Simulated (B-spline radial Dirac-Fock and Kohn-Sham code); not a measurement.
## X-ray emission lines of Db

System: the Db atom, configuration [Rn] 5f14 6d5 (an excited configuration).

Model: Dirac-Fock energy differences between relaxed states, corrected for Breit and QED terms. Program: a radial finite-basis atomic code. A line energy is the difference of two single-hole energies; the list is a selection of electric-dipole transitions between resolved j subshells. No correlation.

| line | energy (eV) | wavelength (Å) |
| --- | --- | --- |
| Kβ2' | 159091.6 | 0.077933 |
| Kβ2'' | 158590.3 | 0.078179 |
| Kβ1 | 154531.0 | 0.080233 |
| Kβ3 | 152737.4 | 0.081175 |
| Kα1 | 137334.0 | 0.090279 |
| Kα2 | 129858.3 | 0.095477 |
| Lγ4 | 31540.0 | 0.39310 |
| Lγ6 | 30661.8 | 0.40436 |
| Lγ3 | 30251.8 | 0.40984 |
| Lγ2 | 29750.5 | 0.41675 |
| Lγ1 | 29576.5 | 0.41920 |
| Lγ5 | 28510.8 | 0.43487 |
| Lβ3 | 25691.2 | 0.48259 |
| Lβ1 | 25386.0 | 0.48840 |
| Lβ4 | 23897.6 | 0.51881 |
| Lβ5 | 23205.9 | 0.53428 |
| Lβ7 | 22817.4 | 0.54338 |
| Lη | 22410.3 | 0.55325 |
| Lβ2 | 22186.9 | 0.55882 |
| Lβ15 | 22100.7 | 0.56100 |

Values without a named source are computed, but for edge energies of neutral atoms, which are taken from tables.
